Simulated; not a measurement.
C3H4B, SMILES `C#C[B-]C` (charge -1, multiplicity 1).

Cartesian coordinates (Å):
```xyz
8

C      2.4171    -0.1179     0.5914
C      1.1794    -0.3497     0.3520
B     -0.1907    -0.6275     0.0896
C     -1.4227     0.2890    -0.2377
H      3.1630    -0.8852     0.8065
H     -1.2063     0.8804    -1.1421
H     -1.5590     1.0219     0.5739
H     -2.3808    -0.2109    -0.3937
```
Charge -1, spin multiplicity 1.

### Question
Give the natural occupations of the active orbitals, the CASSCF energy and the corrected energy for the program with frozen-core SC-NEVPT2@CASSCF(2e,2o)/aug-cc-pVTZ // B3LYP-D3(BJ)/def2-TZVPD.

### Answer

```
Property                   Result
-------------------  ------------
natural occupations    1.93, 0.07
CASSCF energy        -140.5376 Ha
corrected energy     -141.1171 Ha
```
